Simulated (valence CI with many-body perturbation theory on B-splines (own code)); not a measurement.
The numbers below are computed, except where a source is named.
**Cn⁴¹⁺: what the settings do**

Level of theory: valence CI with perturbative core correlation (CI+MBPT): three valence electrons over a frozen Dirac-Fock core [Xe] 4f14, a basis of 6 s, 6 p, 5 d, 5 f, 1 g functions for each j, with the one-electron correlation potential Σ1 (screened to all orders), the two-electron term Σ2, the three-electron term Σ3, Breit, model QED; selected single and double excitations, second order for the rest, scaled by the run's own slope (own B-spline code, finite nucleus).

The last digits are not significant, and no measured levels were compared; by estimate large intervals hold to a few tenths of a per cent, small ones and those within an open d or f shell to about a per cent. The list stops below the first excitations out of the core. Only levels of the ground parity were solved; by the run's estimate the other parity begins above the list, which can be wrong where configurations are misplaced. The start configuration was taken from a lighter ion of the sequence.

The reference run has the lowest level (5d3/2^3) J=3/2 and an ionisation energy of 1535.92 eV. Its largest variational space holds 2264 state functions.

Levels are named by their leading jj configuration (3d3/2^4 stands for four electrons in 3d with j = 3/2), which in mixed levels can hold well under half, so a name can repeat and another be missing. Letters in brackets count levels of one name in rising energy.

Changed runs:
A. averaging of valence orbitals over low configurations on → off
B. size limit of the variational space 10000 → 3000
C. scale of Σ1 1 → 1.1; orbitals per symmetry with explicit Σ2 and valence Breit (the others get mean screening factors) 5 → 1
D. start configuration 5d3 → 5d4 (bad on purpose)

Excitation energies of the reference run in cm⁻¹, and shifts in cm⁻¹:

```
                    Level  Reference        A  B      C
(5d3/2^2 5d5/2) J=5/2 [a]     304941      +26  0   +255
    (5d3/2^2 5d5/2) J=3/2     318467      +20  0   +245
    (5d3/2^2 5d5/2) J=1/2     333296      +12  0   +248
    (5d3/2^2 5d5/2) J=9/2     333408      +22  0   +283
    (5d3/2^2 5d5/2) J=7/2     333979      +20  0   +278
(5d3/2^2 5d5/2) J=5/2 [b]     395684      -16  0   +289
(5d3/2 5d5/2^2) J=7/2 [a]     633294      +36  0   +535
    (5d3/2 5d5/2^2) J=9/2     648076      +35  0   +543
(5d3/2 5d5/2^2) J=3/2 [a]     657699      +22  0   +546
    (5d3/2 5d5/2^2) J=1/2     665610      +18  0   +539
(5d3/2 5d5/2^2) J=5/2 [a]     666225      +23  0   +526
   (5d3/2 5d5/2^2) J=11/2     673098      +31  0   +562
   Ionisation energy (eV)    1535.92  +0.0059  0  +0.32
```

No effect on these energies: B.

Run D: It gave no result: the electrons of core and valence do not add up to the charge. The program said: "core and valence hold 72 electrons, the ion has 71".

Run times: 4 of the runs behind this needed 24 to 34 s of wall time each, on one thread of Intel Xeon 6975P-C (Granite Rapids). The hosts were shared with other jobs.
